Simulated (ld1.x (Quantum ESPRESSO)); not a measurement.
## thulium (Tm): RRKJ pseudisation with BLYP, scalar-relativistic reference atom.

ld1.x (Quantum ESPRESSO) 7.5 input, shortened:

```
&input
   title='Tm', zed=69., rel=1, dft='BLYP', iswitch=3,
   config='[Xe] 4f13 5d0 6s1.5 6p0'
 /
 &inputp
   pseudotype=2, tm=.false., lloc=2,
   nlcc=.false.
 /
4
5S  1  0   2.00   0.00  1.60  1.60  0.0
5P  2  1   6.00   0.00  1.90  1.90  0.0
4F  4  3  13.00   0.00  0.60  0.60  0.0
5D  3  2   0.00   0.00  2.25  2.25  0.0
 &test
   configts(1)='4f13 5s2 5p6 5d0 6s1.5 6p0'
 /
```

Occupied shells without a wave of their own: 6s. They enter only through the test configuration that unscreens the potential.

All-electron outer shells of the reference configuration (BLYP, scalar-relativistic, ld1.x):

```
shell  level (eV)  outermost node (bohr)  outermost maximum (bohr)
   4p     -329.15                   0.26                      0.49
   4d     -174.52                   0.24                      0.50
   5s      -56.38                   0.59                      1.10
   5p      -29.90                   0.63                      1.26
   6s       -6.39                   1.49                      3.17
   4f       -6.06                      –                      0.50
   5d       -3.45                   0.72                      2.07
   6p       -3.13                   1.83                      4.33
```

**Question.** Does the generator finish with these settings?

**Answer.** No. ld1.x (Quantum ESPRESSO) 7.5 stopped with "compute_phi: phi has nodes before r_c": the RRKJ expansion in Bessel functions gave a pseudo-wave with a node inside its radius. Before that it printed "This function has    1 nodes for 0 < r <    1.593".

The run behind this lasted 0.21 s of wall time on one thread (processor not recorded).
